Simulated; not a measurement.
Here is a job for the program.
Input:
```yaml
crystal:
  periodic: [false, false, false]
  atoms:
    - {symbol: O, position_ang: [-0.03219574, 0.01611315, 0.66978750]}
    - {symbol: C, position_ang: [0.02502329, -0.01252352, -0.52057460]}
    - {symbol: H, position_ang: [0.02949294, 0.89965871, -1.14088032]}
    - {symbol: H, position_ang: [0.07793327, -0.95342279, -1.09397208]}
basis:
  gaussian:
    orbitals: STO-3G
hamiltonian:
  xc: hf
```

Task: What does this run give for the total energy, number of basis functions?

Result: 
total energy: -112.3531 Eh
number of basis functions: 12
